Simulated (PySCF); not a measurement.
4-formylbenzonitrile, C8H5NO.
Atom-mapped SMILES: `[N:1]#[C:2][c:3]1[cH:4][cH:5][c:6]([CH:7]=[O:8])[cH:9][cH:10]1` (hydrogens: H11 on C4; H12 on C5; H13 on C7; H14 on C9; H15 on C10)

Structure used (PBE0-D3(BJ)/def2-SVP), in Å, numbered top down from 1:
```xyz
15
C8H5NO angstrom
N      4.1080    0.2059    0.6139
C      2.9641    0.1941    0.4266
C      1.5509    0.1790    0.1928
C      0.8594    1.3894    0.0099
C     -0.5069    1.3696   -0.2200
C     -1.1936    0.1502   -0.2687
C     -2.6554    0.1402   -0.5195
O     -3.3143    1.1311   -0.6998
C     -0.5042   -1.0513   -0.0843
C      0.8659   -1.0441    0.1457
H      1.4067    2.3328    0.0501
H     -1.0745    2.2912   -0.3672
H     -3.1205   -0.8786   -0.5341
H     -1.0482   -1.9993   -0.1230
H      1.4146   -1.9763    0.2894
```

All values: B3LYP/def2-SVPD (PySCF, non-relativistic), on one gas-phase PBE0-D3(BJ)/def2-SVP geometry that isn't relaxed in the solvent. The solvent is an IEF-PCM continuum (cavity from Bondi-type radii × 1.2), and excitations are vertical TDDFT with non-equilibrium linear response and a frozen core. The model holds no explicit solvent molecules, cavitation or dispersion.

Gas-phase singlets (H = HOMO, L = LUMO):

| state | E (eV) | λ (nm) | f | leading configurations |
| --- | --- | --- | --- | --- |
| S1 | 3.478 | 356 | 0.000 | H→L 95% |
| S2 | 4.561 | 272 | 0.025 | H-2→L 82%, H-1→L+1 14% |
| S3 | 4.824 | 257 | 0.441 | H-1→L 92% |
| S4 | 5.404 | 229 | 0.000 | H→L+1 99% |
| S5 | 5.664 | 219 | 0.000 | H-3→L 96% |

Task: Give the list for chloroform (ε = 4.711), n² = 2.09.

Result: 
```tsv
state	E (eV)	λ (nm)	f	leading configurations	change by rank (eV)
S1	3.558	348	0.000	H→L 95%	+0.080
S2	4.436	280	0.046	H-2→L 82%, H-1→L+1 9%	-0.125
S3	4.724	262	0.600	H-1→L 88%	-0.100
S4	5.617	221	0.000	H→L+1 99%	+0.213
S5	5.835	212	0.000	H-3→L 95%	+0.171
```

Task: What are the lowest 5 singlets in dichloromethane (ε = 8.93)?

Result: 
| state | E (eV) | λ (nm) | f | leading configurations | change by rank (eV) |
| --- | --- | --- | --- | --- | --- |
| S1 | 3.575 | 347 | 0.000 | H→L 95% | +0.097 |
| S2 | 4.417 | 281 | 0.046 | H-2→L 80%, H-1→L 10%, H-1→L+1 8% | -0.144 |
| S3 | 4.728 | 262 | 0.598 | H-1→L 86%, H-2→L 10% | -0.096 |
| S4 | 5.656 | 219 | 0.000 | H→L+1 98% | +0.252 |
| S5 | 5.856 | 212 | 0.000 | H-3→L 95% | +0.192 |

Task: The ground-state energy changes by -0.350 eV from gas to dichloromethane. By how much does the total energy of gas-phase S1 change?

Result: E(S1) = E(S0) + excitation energy, so it changes by -0.350 + 0.097 = -0.253 eV: it is lowered less than the ground state, which is what a blue shift means. This is the vertical state, with the slow part of the continuum still set for S0.

Task: How do the frontier levels move from gas to dichloromethane?

Result: 
```csv
orbital,gas (eV),solvent (eV),change (eV),"Löwdin shares, gas","Löwdin shares, solvent"
LUMO+2,-0.69,-0.48,+0.21,"C7 24 %, O8 16 %, C10 11 %, N1 10 %","C7 23 %, O8 16 %, C10 12 %, N1 11 %"
LUMO+1,-1.60,-1.19,+0.41,"C4 21 %, C9 19 %, C5 18 %, C10 15 %","C4 22 %, C5 19 %, C9 18 %, C10 14 %"
LUMO,-3.05,-2.81,+0.24,"O8 16 %, C7 15 %, C3 13 %, C6 12 %","C7 16 %, O8 16 %, C3 12 %, C6 12 %"
HOMO,-7.88,-7.74,+0.14,"O8 63 %, C7 16 %, H13 9 %, C6 8 %","O8 61 %, C7 16 %, H13 9 %, C6 9 %"
HOMO-1,-8.05,-7.83,+0.22,"C6 18 %, C3 17 %, N1 15 %, C10 10 %","C6 18 %, C3 17 %, C10 13 %, C5 12 %"
HOMO-2,-8.33,-7.92,+0.41,"C4 23 %, C9 21 %, C5 19 %, C10 17 %","C4 24 %, C9 22 %, C5 15 %, C10 14 %"
HOMO-3,-9.75,-9.75,0.00,"N1 46 %, C2 36 %, C3 6 %","N1 39 %, C2 28 %, C3 8 %, C4 5 %"
```

The HOMO–LUMO gap goes from 4.83 to 4.93 eV.

On Arm Neoverse V2, one thread, shared host, this took 49 s of wall time. This is the whole response run at B3LYP/def2-SVPD in dichloromethane, SCF included.
